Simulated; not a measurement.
Gas-phase electronic energies from the program, PBE0-D4/def2-TZVP geometries. CCSD(T)/CBS is the MP2 limit (def2-TZVPP, def2-QZVPP) plus CCSD(T) − MP2 in def2-TZVPP, frozen cores. Functionals use def2-TZVPP. Elements past krypton have def2 core potentials. For Se, W outer-core shells are correlated without core-valence functions, which leaves a few kJ/mol of doubt a bond. Scalar relativity is left out up to krypton. One conformer a species, not always the lowest.

`C[SiH](S)[SeH]` + `[O]=[W]([OH])([F])=[S]` → `C[O][W](=[O])([F])=[S]` + `S[SiH2][SeH]`  (substitution at a C–Si bond)

`C[SiH](S)[SeH]`:

```xyz
10

C    -0.987    0.305    0.763
Si    0.480    0.378   -0.380
S     0.263   -1.022   -1.984
Se    2.454   -0.103    0.646
H    -0.854    1.010    1.587
H    -1.105   -0.699    1.177
H    -1.904    0.567    0.228
H     0.684    1.761   -0.881
H    -1.039   -0.749   -2.188
H     2.007   -1.448    1.032
```

`[O]=[W]([OH])([F])=[S]`:

Cartesian coordinates in Å:
```
O 0.873 1.762 -0.046
W -0.136 0.404 -0.096
O 0.948 -1.100 -0.289
F -1.323 0.571 -1.508
S -1.212 0.284 1.736
H 0.850 -1.921 0.202
```

`C[O][W](=[O])([F])=[S]`:

```xyz
9

C     0.013    1.470    0.624
O     0.310    0.093    0.552
W     0.060   -1.424   -0.452
O    -0.918   -2.497    0.426
F     1.681   -2.232   -0.861
S    -0.971   -0.875   -2.235
H    -0.329    1.832   -0.348
H     0.918    2.002    0.921
H    -0.764    1.629    1.374
```

`S[SiH2][SeH]`:

```xyz
7

S    -1.973   -0.490    0.518
Si   -0.080   -0.294   -0.434
Se    0.844    1.703    0.165
H    -1.475   -0.386    1.762
H     0.871   -1.371   -0.065
H    -0.397   -0.374   -1.880
H     2.210    1.211   -0.066
```

```tsv
level	ΔE (kJ/mol)
ωB97M-V	92.7
MP2/def2-QZVPP	95.3
```

Problem. What does CCSD(T)/CBS give? (Best estimate.)

Solution. The calculation gave: +91.5 kJ/mol. The listed levels differ from it by 1.2, 3.8 kJ/mol.

Largest T1 diagnostic among the species: 0.023, so the coupled-cluster value is less sure than usual.

In def2-TZVPP, CCSD(T) changes the Hartree–Fock value by +13.5 kJ/mol (the triples alone add +0.3 kJ/mol) and MP2 changes it by +19.4 kJ/mol. The D4 term adds +3.2 kJ/mol with B3LYP and +1.7 kJ/mol with PBE0; it sums over pairs of atoms, weighted by their polarisabilities, and B3LYP, whose exchange is more repulsive, gets the larger term.

B3LYP here is the variant with VWN-RPA as its local correlation; programs differ in this.

CCSD(T)/CBS has its own doubt, a few kJ/mol and more with outer-core shells, so smaller differences from it don't rank the levels.

Wall-clock times of runs on species here (6 to 10 atoms): PBE0-D4/def2-TZVPP single point (4 runs), 2.7 to 5.5 s each; B97M-V/def2-TZVPP single point (3 runs), 8 to 16 s each; wB97M-V/def2-TZVPP single point (4 runs), 12 to 20 s each; PBE0-D4/def2-TZVP relaxation (4 runs), 26 s to 3.2 min each; PBE0-D4/def2-TZVP vibrational analysis (3 runs), 86 s to 3.5 min each; CCSD(T)/def2-TZVPP single point (4 runs), 69 s to 11 min each. They ran on 2 to 4 threads of Arm Neoverse V1. The hosts were shared with other jobs. The program was a development build.
